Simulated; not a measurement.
Kinetic energies: the exact non-interacting value of the Kohn-Sham orbitals and orbital-free approximations, as 100 (|E| - |E exact|)/|E exact|, negative where the magnitude is too small. Species: Cn [Rn] 5f14 6d10 7s2; Ra+ [Rn] 7s1; H 1s1. Calculated with a radial shooting solver on a logarithmic mesh with Libxc functionals: non-relativistic Kohn-Sham, PBE, spin-polarised, spherical densities, point nucleus. Every spin shell is full or empty, so the densities are truly spherical. Functionals are evaluated on that one density, not self-consistently.

| functional | Cn | Ra+ | H |
|---|---|---|---|
| exact (hartree) | 40936.4 | 23093.1 | 0.494812 |
| Thomas-Fermi | -4.13 | -4.46 | -8.99 |
| von Weizsacker | -68.40 | -65.72 | 0.00 |
| TF + vW/5 | +2.19 | +2.40 | +11.01 |
| LC94 | +0.04 | +0.04 | +1.69 |
| revAPBEK | +0.17 | +0.19 | +2.46 |
| Perdew 92 | -0.61 | -0.64 | +2.14 |
| Thakkar | -0.86 | -0.79 | +1.92 |
| Pearson | -0.74 | -0.79 | -2.89 |
| PG1 | +10.90 | +11.97 | +54.24 |
| DePristo-Kress | -0.20 | -0.18 | +1.98 |
| Ernzerhof | -0.45 | -0.45 | +5.74 |

Run times: 3 timed runs behind this took 0.1 to 0.53 s of wall time each, on one thread (processor not recorded).
